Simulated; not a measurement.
Th V, 86 electrons, occupied as [Rn]. Method: scalar-relativistic Kohn-Sham, LDA (Slater exchange, Perdew-Wang correlation), spin-polarised, spherical densities, finite nucleus; Fermi nuclear charge, rms radius 5.7848 fm; computed with a radial shooting solver on a logarithmic mesh with Libxc functionals. Some entries of the table are withheld. Estimate them.

orbital  occ.  eigenvalue (Ry)  <r^2> (bohr^2)  <1/r> (bohr^-1)
1s          2        -8074.701       0.0002789            117.8
2s          2        -1499.654        0.004178              (1)
2p          6        -1256.878        0.003691            23.48
3s          2        -377.7218         0.02677            10.25
3p          6        -309.8998         0.02845            9.041
3d         10        -248.7305         0.02365            8.412
4s          2        -96.74741          0.1244            4.468
4p          6        -74.55301          0.1445            3.952
4d         10        -51.45500          0.1583            3.569
4f         14        -26.70753          0.1610            3.221
5s          2        -23.25560          0.5429            1.999
5p          6        -16.46019          0.6903            1.728
5d         10         -9.13321          0.9769            1.423
6s          2         -5.78318           2.553           0.8686
6p          6         -4.06311             (2)           0.7145
5f          0         -2.66967           2.509           0.8965
7s          0         -2.15325           10.77           0.4131

Answer. 
(1) 2s <1/r> (bohr^-1): 27.76
(2) 6p <r^2> (bohr^2): 3.644

Run time: the run behind this took 0.62 s of wall time on one thread (processor not recorded).
